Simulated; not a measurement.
Values are calculated unless marked as measured or tabulated.
Question: Coulomb parameter of the 5d shell of the gold ion Au2+ in the model configuration [Xe] 4f14 5d7.5 6s1.5, as a second difference U = [E(n + 0.5) + E(n - 0.5) - 2 E(n)] / (0.5)^2 with all orbitals relaxed. "Bare": the charge of the atom changes with n. "Screened": the 6s shell takes up the change at fixed total charge, which measures U(5d,5d) + U(6s,6s) - 2 U(5d,6s). Level of theory: Dirac Kohn-Sham, PBEsol, spin-unpolarised, spherical densities, point nucleus; open shells are shared between the two j in proportion to 2j + 1 (a radial shooting solver on a logarithmic mesh with Libxc functionals). Estimate both.

Answer: U(bare) = 13.108 eV, U(screened by 6s) = 1.376 eV.

Time and hardware: 5 timed runs behind this took 0.2 s of wall time each, on one thread (processor not recorded).
